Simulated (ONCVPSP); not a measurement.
## Building the ONCV potential for Rh (Z = 45) (PW91, scalar-relativistic).

* Element: Rh (Z = 45)
* Generator: ONCVPSP 4.0.1
* Type: optimised norm-conserving Vanderbilt (ONCV)
* Functional: PW91
* Relativity: scalar-relativistic
* Frozen core: [Ar] 3d10 4s2
* Valence charge: 15
* Reference configuration: 4p6 4d8 (charge +1)
* Partial waves: s scattering state at 0.32 Ha: rc 1.50 bohr, ncon 3, nbas 8, qcut 5.2 1/bohr, 2 projectors, debl 3.2 Ha; 4p: rc 1.05 bohr, ncon 4, nbas 6, qcut 9.1 1/bohr, 2 projectors, debl 0.8 Ha; 4d: rc 1.45 bohr, ncon 4, nbas 8, qcut 7.2 1/bohr, 1 projector
* Local potential: polynomial inside 0.90 bohr (lpopt 5, dvloc0 0 Ha)
* Core correction: Teter function fitted to the true core (icmod 2), fcfact 0.6

Problem. Does this generation succeed?

Solution. No. ONCVPSP 4.0.1 stopped with "test_data: must have ncon+3 <= nbas <= ncon+5, l= 1": the input breaks a rule of the program on the basis size: nbas must lie between ncon + 3 and ncon + 5.

Cost: the ONCVPSP run behind this lasted 0.01 s of wall time on one thread (processor not recorded).
